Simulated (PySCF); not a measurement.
Compound: trans-Sn(OMe2)2F4, C₄H₁₂F₄O₂Sn.
Bonds: Sn1–O2, Sn1–O11, Sn1–F20, Sn1–F21, Sn1–F22, Sn1–F23, O2–C3, O2–C4, O11–C12, O11–C13. Hydrogens: H5, H6, H7 on C3; H8, H9, H10 on C4; H14, H15, H16 on C12; H17, H18, H19 on C13.

Level of theory: PBE0-D3(BJ)/def2-SVP geometry optimisation, gas phase, def2 core potentials past Kr (PySCF).

Task: Give the optimised bond lengths and angles.

Result: 
| bond | length (pm) |
| --- | --- |
| Sn1–O2, Sn1–O11 | 219.6 |
| Sn1–F20 and 3 like bonds | 194.7 |
| O2–C3 and 3 like bonds | 142.2 |
| C3–H5 and 11 like bonds | 109.9 |

Bonds in one row agree within 1 pm and their mean is given. A selection of angles:
| angle | degrees |
| --- | --- |
| O2–Sn1–O11 | 179.8 |
| O2–Sn1–F20 | 89.6 |
| O2–Sn1–F21 | 91.0 |
| F20–Sn1–F21 | 179.5 |
| F20–Sn1–F22 | 91.6 |
| F20–Sn1–F23 | 88.3 |
| Sn1–O2–C3 | 117.7 |
| C3–O2–C4 | 116.3 |

All 4 C–O bonds measure 1.422 Å. All 4 F–Sn bonds measure 1.947 to 1.948 Å. Sn1 (tin bonded to 4 F and 2 O) is octahedral (the three widest angles are 179.8°, 179.7° and 179.5°, the others run from 88.3° to 91.6°). Of the pairs four or more bonds apart, H19···F20 is among the closest relative to their van der Waals radii: 2.67 Å, 100 % of the sum of Bondi's values. O2 (oxygen bonded to 2 C and Sn) has angles 117.8°, 117.7° and 116.3°, sum 351.8°, 0.27 Å off the plane of its three neighbours.

Point group: C2h (tolerance 0.08 Å). Not checked by PBE0-D3(BJ)/def2-SVP frequencies.

Timing: the PBE0-D3(BJ)/def2-SVP geometry optimisation behind this (23 atoms in its input) needed 4.1 min of wall time on 2 threads of Intel Xeon 6975P-C, with a peak memory of 1.3 GiB. The host was shared with other jobs, which can slow a run.
